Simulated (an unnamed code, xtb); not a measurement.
PBE against PBE0 for C3H12Si2 (SMILES CC[Si@H](C)[SiH3]), multiplicity 1. Each level is taken at its own relaxed geometries (xtb for GFN2-xTB; the unnamed code for the rest; where no basis is named, def2-TZVP; DFT functionals carry a dispersion term only where D3 is named).

The structure compared is the lowest at PBE0 among those that both levels reach and that pass the checks made (modes over 15 cm⁻¹, clear bonding, no singlet with degenerate open orbitals and, where defined, T1 under 0.022 for singlets or 0.03 for open shells and <S²> within 0.1 of the pure value). Its geometry at PBE0:

```xyz
17

C     -1.3882     1.8951     0.0027
C     -1.3181     0.4038     0.3166
Si     0.1192    -0.5045    -0.4987
C      0.0389    -2.3469    -0.1367
Si     2.1849     0.3631     0.2079
H     -0.4975     2.4227     0.3536
H     -2.2539     2.3653     0.4763
H     -1.4658     2.0727    -1.0731
H     -1.2550     0.2444     1.3990
H     -2.2404    -0.0939    -0.0060
H      0.0334    -0.2953    -1.9769
H      0.1184    -2.5407     0.9358
H      0.8495    -2.8819    -0.6364
H     -0.9080    -2.7661    -0.4869
H      2.3307     1.8074    -0.1270
H      3.3121    -0.3693    -0.4354
H      2.3398     0.2241     1.6850
```
Charge 0, spin multiplicity 1.

| quantity | GFN2-xTB | PBE | PBE0 | PBE − PBE0 |
|---|---|---|---|---|
| C[SiH2][C@H](C)[SiH3] (C1) above CC[Si@H](C)[SiH3] (C1) (kcal/mol) | -5.3 | 3.3 | 2.4 | +0.9 |
| mean C–C bond (Å) | 1.523 | 1.535 | 1.526 | +0.009 |
| mean C–H bond (Å) | 1.089 | 1.101 | 1.094 | +0.007 |
| mean C–Si bond (Å) | 1.909 | 1.895 | 1.882 | +0.012 |
| mean Si–H bond (Å) | 1.470 | 1.501 | 1.492 | +0.009 |
| mean Si–Si bond (Å) | 2.319 | 2.358 | 2.349 | +0.008 |
| highest mode (cm⁻¹) | 3042 | 3057 | 3137 | -80 |
| harmonic zero-point energy (kcal/mol) | 83.94 | 82.69 | 85.17 | -2.48 |

Energy differences are electronic, without zero-point terms. The ab initio and DFT runs are restricted. Only some starts were tried; other isomers or loose complexes may lie lower. Modes are matched by rank, not by symmetry. 

PBE0 is itself an approximate functional, so these are differences between two approximations. Differences are taken before rounding.
Bonds are judged by distance (1.2 times the sum of covalent radii, 1.32 for bridging hydrogen, 1.5 where pieces are held stiffly; atoms across a flat four-ring of two O, N, S or halogen bridges, and doubly bridged s-block atoms, are not joined).
